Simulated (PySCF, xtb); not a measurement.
Al(F)2(vinyl) (C₂H₃AlF₂), SMILES C=[CH][Al]([F])[F].

GFN2-xTB run with xtb 6.7.1 at its own geometry gives an orbital gap of 4.41 eV and a dipole moment of 3.34 D.

Coordinates come from a B3LYP-D3(BJ)/def2-SVP optimisation. The values are those of a single conformer.

What does PySCF with PBE/def2-TZVP give? (Estimate from the structure and the level; the computed values follow.)

gap 5.09 eV (levels -7.45 and -2.35 eV), dipole 2.44 D.
